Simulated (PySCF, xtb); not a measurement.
Al(H)(OMe)(SMe) (C2H7AlOS), SMILES C[S][AlH][O]C. Other conformers were not sampled.

Harmonic wavenumbers (cm⁻¹) from GFN2-xTB in xtb at its own minimum, in rising order: 33, 47, 82, 112, 175, 201, 217, 402, 452, 559, 696, 706, 934, 945, 1139, 1142, 1213, 1310, 1417, 1436, 1454, 1477, 1482, 1909, 2962, 2966, 2979, 3003, 3037, 3041.

### Question
What does ωB97X-D3(BJ)/def2-SVP (PySCF) give at its own minimum? (An estimate is asked for; the answer gives what the named calculation found.)

### Answer
73, 83, 92, 92, 130, 163, 265, 485, 503, 654, 741, 757, 982, 1005, 1192, 1197, 1263, 1361, 1472, 1475, 1485, 1491, 1496, 1995, 3020, 3087, 3102, 3116, 3198, 3209. Paired by order, the mean absolute difference is 62 cm⁻¹ and the zero-point energies are 53.6 and 56.0 kcal/mol.
